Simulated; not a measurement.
Problem. The mean radii <r> (bohr) of the occupied orbitals of an atom or ion are listed with their occupations. Method: scalar-relativistic Kohn-Sham, LDA (Slater exchange, VWN5 correlation), spin-polarised, spherical densities, finite nucleus; Fermi nuclear charge, rms radius of each element as measured or else 0.836 A^(1/3) + 0.57 fm; computed with a radial shooting solver on a logarithmic mesh with Libxc functionals.

orbital  occ.      <r>
1s up       1  0.01323
1s down     1  0.01323
2s up       1  0.05552
2s down     1  0.05552
2p up       3  0.05199
2p down     3  0.05200
3s up       1   0.1432
3s down     1   0.1432
3p up       3   0.1478
3p down     3   0.1478
3d up       5   0.1345
3d down     5   0.1345
4s up       1   0.3079
4s down     1   0.3079
4p up       3   0.3316
4p down     3   0.3315
4d up       5   0.3418
4d down     5   0.3417
4f up       7   0.3318
4f down     7   0.3316
5s up       1   0.6028
5s down     1   0.6025
5p up       3   0.6571
5p down     2   0.6571

Name the element and its charge. Open shells, if any, are filled with parallel spins first.

Solution. Z = 94, plutonium, charge +27: Pu27+ in [Kr] 4d10 4f14 5s2 5p5. The 1s radius gives Z: for a bare nucleus <r> = (2 gamma + 1)/(2Z) with gamma = sqrt(1 - (Z/c)^2), 0.01306 bohr for Z = 94, and screening makes it slightly larger (0.01323 here). The occupations add up to 67, and the charge is Z minus that.

Time and hardware: the calculation behind this took 0.26 s (wall time) on one thread (processor not recorded).
